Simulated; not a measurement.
The same path of ClH + F3HSi (7 atoms, charge 0, multiplicity 1) was run 3 times with different band settings. Lost on the way: Si1–H2, Cl6–H7. Made: Si1–Cl6, H2–H7.

Method: RKS B3LYP-D4/def2-SVP.

Relaxed end points:

```xyz
7
Properties=species:S:1:pos:R:3
Si 0.374 0.000 -0.180
H 0.464 0.000 1.280
F 1.849 0.000 -0.813
F -0.377 1.302 -0.733
F -0.377 -1.302 -0.733
Cl -2.759 0.000 1.395
H -2.431 0.000 2.644
```

```xyz
7
Properties=species:S:1:pos:R:3
Si -0.422 0.000 -0.725
H -0.266 0.000 2.830
F 0.611 0.000 0.495
F -0.145 1.295 -1.615
F -0.145 -1.295 -1.614
Cl -2.321 0.000 -0.040
H -0.570 0.000 3.528
```

Common settings: spring 5.0 eV/Å²; start path through a guess of the saddle point; force threshold 0.05 eV/Å; iteration limit 60; end points relaxed.

| run | movable images | climbing image | optimiser |
| --- | --- | --- | --- |
| 1 | 5 | yes | quadratic models (default) |
| 2 | 5 | from the first iteration | fire |
| 3 | 8 | no | quadratic models (default) |

Question: What does each run give, and how far can it be trusted?

Answer: Run 1: converged after 17 iterations, highest image 1.778 eV above the first end. Neighbouring images differ by up to 1.5 eV, so the band resolves the path poorly. A vibrational analysis at the climbing image gives one clearly imaginary mode, 990i cm⁻¹: a first-order saddle point.
Run 2: converged after 53 iterations, highest image 1.778 eV above the first end. Neighbouring images differ by up to 1.5 eV, so the band resolves the path poorly. Another band between the same ends (5 images) ends at a top of the same energy, where a vibrational analysis finds 1 clearly imaginary mode.
Run 3: converged after 14 iterations, highest image 1.738 eV above the first end. No image climbed, so the highest image needn't sit at the top of the path.
The orbitals stay closed-shell, which can raise the energy where a bond breaks towards radicals; this wasn't checked here.

Wall times: B3LYP-D4/def2-SVP relaxation (2 runs, 7 atoms), 11 to 16 s each; B3LYP-D4/def2-SVP vibrational analysis, 30 s; B3LYP-D4/def2-SVP path search (3 runs, 7 atoms), 87 s to 4.1 min each. They ran on 2 threads of Intel Xeon 6975P-C (Granite Rapids). Launch command: `dft run input.yaml --threads 2 --pin off --max-ram 3072MiB --backend cpu --events-out ev --progress --plain --runs-dir out`. Each time covers all that its run computed. The hosts were shared, so the times are rough. The program was a development build.
